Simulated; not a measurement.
Q: The mean radii <r> (bohr) of the occupied orbitals of an atom or ion are listed with their occupations. Method: scalar-relativistic Kohn-Sham, B86b exchange with PBE correlation, spin-polarised, spherical densities, finite nucleus; Fermi nuclear charge, rms radius of each element as measured or else 0.836 A^(1/3) + 0.57 fm; computed with a radial shooting solver on a logarithmic mesh with Libxc functionals.

orbital  occ.      <r>
1s down     1  0.01322
1s up       1  0.01322
2s up       1  0.05549
2s down     1  0.05549
2p up       3  0.05199
2p down     3  0.05199
3s up       1   0.1432
3s down     1   0.1432
3p up       3   0.1479
3p down     3   0.1479
3d up       5   0.1347
3d down     5   0.1347
4s up       1   0.3093
4s down     1   0.3094
4p up       3   0.3340
4p down     3   0.3340
4d up       5   0.3462
4d down     5   0.3461
4f up       7   0.3404
4f down     7   0.3404
5s up       1   0.6401
5s down     1   0.6387
5p up       3   0.7214
5p down     3   0.7194
5d up       5   0.8426
5d down     5   0.8401
6s up       1    1.396
6s down     1    1.407
6p up       3    1.702
6p down     3    1.727
5f up       5    1.281

Name the element and its charge. Open shells, if any, are filled with parallel spins first.

A: Z = 94, plutonium, charge +3: Pu3+ in [Rn] 5f5. The 1s radius gives Z: for a bare nucleus <r> = (2 gamma + 1)/(2Z) with gamma = sqrt(1 - (Z/c)^2), 0.01306 bohr for Z = 94, and screening makes it slightly larger (0.01322 here). The occupations add up to 91, and the charge is Z minus that.

Run time: the calculation behind this took 0.32 s of wall time on one thread (processor not recorded).
